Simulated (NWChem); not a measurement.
```json
[
 {"": "A", "SMILES": "C=[CH][AlH][OH]", "formula": "C2H5AlO", "geometry optimised at": "PBE0/def2-SVP"},
 {"": "B", "SMILES": "[GeH3][AsH2]", "formula": "GeAsH5", "geometry optimised at": "PBE0/def2-SVP"},
 {"": "C", "SMILES": "[BH2][GeH3]", "formula": "BGeH5", "geometry optimised at": "PBE0/def2-SVP"},
 {"": "D", "SMILES": "C=CBO", "formula": "C2H5BO", "geometry optimised at": "PBE0/def2-SVP"}
]
```

Q: Rank by static isotropic polarisability, lowest first, as NWChem gives it at B3LYP/def2-SVPD. Flexible species stand in one conformer each, which need not be the lowest.

A: D (45.7 bohr³), C (50.6 bohr³), A (56.3 bohr³), B (69.6 bohr³)
